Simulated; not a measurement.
Calculated with an electronic-structure code (gas phase, PBE0-D4/def2-TZVP geometries, no zero-point term in ΔE). CCSD(T)/CBS adds triple-zeta CCSD(T) − MP2 to the extrapolated MP2 energy (def2 sets, frozen cores). Functionals use def2-TZVPP. For Sc outer-core shells are correlated without core-valence functions, which leaves a few kJ/mol of doubt a bond. Scalar relativity is left out up to krypton. Each species was taken in one conformer, which may not be the lowest.

Consider the ligand exchange at the Si–O bond: `[OH][Sc]([F])[O][SiH3]` + `O[CH2][ZnH]` → `[SiH3]O[CH2][ZnH]` + `[OH][Sc]([OH])[F]`.

```csv
level,ΔE (kJ/mol)
BHLYP-D4,15.4
B2PLYP,15.6
```

Question: What does CCSD(T)/CBS give? (Estimate.)

Answer: The calculation gave: +16.7 kJ/mol. The listed levels differ from it by -1.3, -1.1 kJ/mol.

Largest T1 diagnostic among the species: 0.016.

Leaving LDA and LC-ωPBE aside and taking each functional with its dispersion term where it has one, the values, not all of them listed here, spread over 5.5 kJ/mol, from ωB97M-V to B97M-V. LDA lies −5.8 kJ/mol from PBE without D4. At CCSD(T), def2-SVP lies +3.3 kJ/mol from the extrapolated value and def2-TZVPP −1.5 kJ/mol. In def2-TZVPP, CCSD(T) changes the Hartree–Fock value by −4.1 kJ/mol (the triples alone add −0.4 kJ/mol) and MP2 by −6.4 kJ/mol.

CCSD(T)/CBS has its own doubt, a few kJ/mol and more with outer-core shells, so smaller differences from it don't rank the levels.

Wall-clock times of runs on species here (6 to 10 atoms): LC-wPBE/def2-TZVPP single point (3 runs), 2.6 to 3.1 s each; CCSD(T)/def2-SVP single point (2 runs), 4.1 to 8 s each; wB97M-V/def2-TZVPP single point (4 runs), 11 to 14 s each; CCSD(T)/def2-TZVPP single point (2 runs), 99 s to 4.4 min each. They ran on 2 to 4 threads of Arm Neoverse V1 or Arm Neoverse V2 (where recorded). Some hosts were shared, so the times are rough. The program was a development build.
